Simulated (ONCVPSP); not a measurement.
## Logarithmic derivatives: Sr, ONCV

Sr (Z = 38), optimised norm-conserving Vanderbilt (ONCV), made with ONCVPSP 4.0.1 (Wu-Cohen, fully relativistic). Core [Ar] 3d10, reference 4s2 4p6 4d1 5s1. Waves: 4s+5s: rc 1.95 bohr, ncon 3, nbas 6, qcut 7.5 1/bohr, 2 projectors; 4p: rc 1.50 bohr, ncon 3, nbas 8, qcut 5.2 1/bohr, 1 projector; 4d: rc 2.55 bohr, ncon 4, nbas 7, qcut 4 1/bohr, 2 projectors, debl 2.4 Ha. Local part: polynomial inside 1.10 bohr (lpopt 1, dvloc0 2 Ha). Core correction: none.

Open shells are filled in proportion to 2j + 1.

The phase is arctan(r·R′/R) of the radial function R(r), unwrapped; energies in Ha, scanned from -3 to 5 Ha. A pole is an energy at which the radial function vanishes at the test radius. The pseudo phase is shifted by a multiple of π to meet the all-electron one at the reference energy, and phase errors are pseudo minus all-electron; the curves can meet again beyond the range given. Levels narrower than the energy grid can be missing from the lists of poles.

| channel | radius (bohr) | reference energy (Ha) | poles, all-electron | poles, pseudo | unbroken range about the reference energy with phases within 0.05 rad | phase error 1 Ha above the reference energy (rad) |
| --- | --- | --- | --- | --- | --- | --- |
| s | 1.98 | -0.12 | -0.96 | -0.96 | the whole range | -0.000 |
| p3/2 | 1.52 | -0.79 | 1.81 | 1.48 | below 1.9 | -0.007 |
| p1/2 | 1.52 | -0.83 | 1.65 | 1.36 | below 1.9 | -0.007 |
| d5/2 | 2.59 | -0.03 | 0.58, 3.84 | 0.58, 3.89 | the whole range | +0.002 |
| d3/2 | 2.59 | -0.03 | 0.57, 3.82 | 0.57, 3.88 | the whole range | +0.002 |

Phases in the s channel:

```csv
E (Ha),all-electron,pseudo
-2.98,1.153,1.153
-2.54,0.986,0.986
-2.10,0.408,0.408
-1.66,-1.008,-1.008
-1.22,-1.463,-1.463
-0.78,-1.626,-1.626
-0.34,-1.732,-1.732
0.10,-1.837,-1.837
0.54,-1.983,-1.983
0.98,-2.259,-2.260
1.42,-2.926,-2.931
1.86,-3.821,-3.828
2.30,-4.238,-4.243
2.74,-4.417,-4.422
3.18,-4.514,-4.520
3.62,-4.576,-4.582
4.06,-4.620,-4.628
4.50,-4.654,-4.666
4.94,-4.683,-4.700
```

Cost: the ONCVPSP run behind this took 5.6 s (wall time) on one thread (processor not recorded).
